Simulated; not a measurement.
Ideal-gas functions of `FCC#CI` at 298.15 K and 1 bar, from a frequency run at PBE0-D4/def2-TZVP.

Molar mass 183.95 g/mol, point group Cs (symmetry number 1), electronic degeneracy 1, moments of inertia 18.021, 716.574, 731.404 u Å². Harmonic wavenumbers (cm⁻¹, unscaled): 98, 149, 283, 359, 390, 611, 1022, 1028, 1094, 1260, 1398, 1482, 2313, 3053, 3095.

Use S(trans) = R[1.5 ln M + 2.5 ln T − 1.1517]; rotational temperatures θ = 24.2544 K / I; S(rot) = R[ln(√π/σ · √(T³/θAθBθC)) + 1.5]; for each mode x = 1.438777 ν̃/T, S = R[x/(eˣ − 1) − ln(1 − e⁻ˣ)] and H = RT x/(eˣ − 1); 1 cm⁻¹ = 0.0119627 kJ/mol; R = 8.31446 J/(mol·K).

Problem. By hand: the entropy, in J/(mol·K).

Solution. Translation 173.9. Rotation: θ = 1.3459, 0.0338, 0.0332 K, giving 115.3. Vibration, mode by mode: 14.62, 11.23, 6.34, 4.71, 4.18, 1.80, 0.36, 0.35, 0.27, 0.13, 0.08, 0.05, 0.00, 0.00, 0.00, in all 44.1. Electronic 0.0. Sum 333.3 J/(mol·K).

Problem. By hand: H − E and G − E in kJ/mol, counted from the electronic energy.

Solution. Zero-point energy ½ × 17635 × 0.0119627 = 105.5; thermal vibration 7.3; translation, rotation and pV give 4 RT = 9.9. H − E = 122.7 kJ/mol, and G − E = 122.7 − 298.15 × 333.3/1000 = 23.3 kJ/mol.

Vibration gives 13 % of the entropy, 25.9 J/(mol·K) of it from the modes under 150 cm⁻¹: soft modes count most, and the harmonic formula is weakest for them.

Wall times of runs on this molecule (7 atoms): PBE0-D4/def2-TZVP relaxation, 22 s; PBE0-D4/def2-TZVP vibrational analysis, 83 s. They ran on 4 threads (processor not recorded). The program was a development build.
